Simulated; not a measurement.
C2H9BTe⁺, that is B(TeMe2)H3 with one electron fewer. Charge 1, multiplicity 2. Geometry B3LYP-D4/def2-SVP, that of the neutral singlet; atoms count from 1.

```xyz
13

B     0.677    1.345    1.325
Te    0.897   -0.681    0.212
C     0.516    0.046   -1.789
C    -1.122   -1.400    0.510
H    -0.294    0.784   -1.725
H     0.249   -0.791   -2.447
H     1.436    0.530   -2.140
H    -1.800   -0.546    0.382
H    -1.343   -2.202   -0.205
H    -1.185   -1.777    1.540
H     1.691    1.929    0.987
H     0.646    0.994    2.490
H    -0.367    1.769    0.861
```

In the def2 sets Te takes a core potential; there is no spin–orbit coupling.

**Question.** Estimate the Mulliken populations from the PBE0/def2-TZVP orbitals of the program.

**Answer.** 
| atom | charge (e) | spin (α − β) |
| --- | --- | --- |
| B1 | -0.42 | 0.18 |
| Te2 | 0.84 | 0.73 |
| C3 | -0.47 | -0.03 |
| C4 | -0.47 | -0.03 |
| H5 | 0.21 | 0.02 |
| H6 | 0.21 | 0.01 |
| H7 | 0.21 | 0.00 |
| H8 | 0.21 | 0.02 |
| H9 | 0.21 | 0.01 |
| H10 | 0.21 | 0.00 |
| H11 | 0.09 | 0.01 |
| H12 | 0.09 | 0.01 |
| H13 | 0.09 | 0.07 |
Mulliken values depend strongly on the basis.

**Question.** Where does the spin sit?

**Answer.** Summed by element: B 0.18, Te 0.73, C -0.05, H 0.14, of 1 unpaired in all. Largest on single atoms: Te2 0.73, B1 0.18, H13 0.07.

**Question.** And the Mayer bond orders between heavy atoms (over 0.3)?

**Answer.** B1–Te2 0.62 (2.32 Å); Te2–C3 1.03 (2.16 Å); Te2–C4 1.03 (2.16 Å).
